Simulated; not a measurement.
Valence configurations of No III (all share [Rn]). All-electron calculation, Dirac Kohn-Sham, PBEsol, spin-unpolarised, spherical densities, finite nucleus; open shells fill j = l - 1/2 first; Fermi nuclear charge, rms radius 5.9 fm (estimated from 0.836 A^(1/3) + 0.57 fm). Program: a radial shooting solver on a logarithmic mesh with Libxc functionals. Energies are relative to 5f14; eigenvalues in eV.

[
 {"valence": "5f14", "E (eV)": "0.000", "e(5f5/2)": "-22.045", "e(5f7/2)": "-19.701", "e(6d3/2)": "-", "e(7p1/2)": "-", "e(7p3/2)": "-"},
 {"valence": "5f12 6d2", "E (eV)": "18.614", "e(5f5/2)": "-31.486", "e(5f7/2)": "-28.929", "e(6d3/2)": "-16.478", "e(7p1/2)": "-", "e(7p3/2)": "-"},
 {"valence": "5f12 7s2", "E (eV)": "16.443", "e(5f5/2)": "-35.508", "e(5f7/2)": "-32.938", "e(6d3/2)": "-", "e(7p1/2)": "-", "e(7p3/2)": "-"},
 {"valence": "5f13.5 7s0.5", "E (eV)": "2.386", "e(5f5/2)": "-25.233", "e(5f7/2)": "-22.833", "e(6d3/2)": "-", "e(7p1/2)": "-", "e(7p3/2)": "-"},
 {"valence": "5f12 7p2", "E (eV)": "27.241", "e(5f5/2)": "-37.599", "e(5f7/2)": "-35.024", "e(6d3/2)": "-", "e(7p1/2)": "-15.550", "e(7p3/2)": "-"},
 {"valence": "5f12.5 7s0.5 7p1", "E (eV)": "15.686", "e(5f5/2)": "-33.063", "e(5f7/2)": "-30.547", "e(6d3/2)": "-", "e(7p1/2)": "-14.381", "e(7p3/2)": "-"},
 {"valence": "5f13 7s1", "E (eV)": "5.875", "e(5f5/2)": "-28.553", "e(5f7/2)": "-26.096", "e(6d3/2)": "-", "e(7p1/2)": "-", "e(7p3/2)": "-"},
 {"valence": "5f13 7p1", "E (eV)": "10.797", "e(5f5/2)": "-29.658", "e(5f7/2)": "-27.199", "e(6d3/2)": "-", "e(7p1/2)": "-13.689", "e(7p3/2)": "-"},
 {"valence": "5f10 7p4", "E (eV)": "85.943", "e(5f5/2)": "-55.947", "e(5f7/2)": "-53.136", "e(6d3/2)": "-", "e(7p1/2)": "-19.580", "e(7p3/2)": "-16.157"},
 {"valence": "5f12.5 7s1 7p0.5", "E (eV)": "13.107", "e(5f5/2)": "-32.525", "e(5f7/2)": "-30.011", "e(6d3/2)": "-", "e(7p1/2)": "-14.091", "e(7p3/2)": "-"}
]

NIST lists [Rn] 5f14 as the ground configuration; this level of theory agrees among the configurations tried. The energies are those of spherical spin-averaged densities, not of single terms.

Cost: 10 timed runs behind this needed 0.19 to 0.21 s of wall time each (median 0.2 s), on one thread (processor not recorded).
